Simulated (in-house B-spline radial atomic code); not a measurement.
Checks on a self-consistent run for Th LX (Th59+), [Ar] 3d10 4s2 4p1. Method: Dirac-Hartree-Fock, average of configuration, Fermi nucleus of rms radius 5.7848 fm. Calculated with an all-electron radial atomic-structure program (B-spline basis).

| orbital | q | ε (Eh) | <1/r> | <r²> | small-component weight |
| --- | --- | --- | --- | --- | --- |
| 1s1/2 | 2 | -4188.77545 | 117.811 | 0.000278534 | 0.12095 |
| 2s1/2 | 2 | -886.39909 | 29.7267 | 0.00409778 | 0.028515 |
| 2p1/2 | 2 | -858.24786 | 29.6227 | 0.00284297 | 0.028579 |
| 2p3/2 | 4 | -731.36744 | 22.256 | 0.00399568 | 0.024427 |
| 3s1/2 | 2 | -314.08142 | 11.069 | 0.0255421 | 0.010129 |
| 3p1/2 | 2 | -301.60566 | 10.946 | 0.0229982 | 0.010029 |
| 3p3/2 | 4 | -270.94670 | 9.02519 | 0.0284403 | 0.0089087 |
| 3d3/2 | 4 | -252.03504 | 8.88231 | 0.0212516 | 0.0087003 |
| 3d5/2 | 6 | -245.70747 | 8.48286 | 0.0226975 | 0.0084082 |
| 4s1/2 | 2 | -153.12876 | 5.32904 | 0.0988563 | 0.0045663 |
| 4p1/2 | 0.33333 | -148.18797 | 5.26729 | 0.0960253 | 0.0045165 |
| 4p3/2 | 0.66667 | -137.75249 | 4.59718 | 0.11152 | 0.0041572 |

Electron-electron repulsion V_ee = 3585.4425 hartree.

What total energy follows from the eigenvalues?

The eigenvalues count the repulsion twice, so E = Σqε - V_ee = -20037.349 - 3585.443 = -23622.792 hartree; the run printed -23622.792.

Does the Dirac virial theorem hold?

For a point nucleus E = -2c²Σq·w, with w the small-component weight. Here Σq·w = 0.6284 and c = 137.0360, so the ratio E/(-2c²Σq·w) is 1.000904; the finite nucleus accounts for the departure from 1.

What diamagnetic shielding (Lamb formula) and susceptibility (Langevin formula) do the radii give?

σ = (α²/3)Σq<1/r> = 625.38/(3·137.036²) = 11101 ppm, and χ = -0.79199×10⁻⁶·Σq<r²> = -0.6071×10⁻⁶ cm³/mol with Σq<r²> = 0.76652 bohr². Both are non-relativistic formulas without the paramagnetism of open shells; for so heavy an element the full relativistic shielding is larger by tens of per cent and can be twice as large.

A run of the calculation behind this took 0.73 s (wall time) on one thread (processor not recorded).
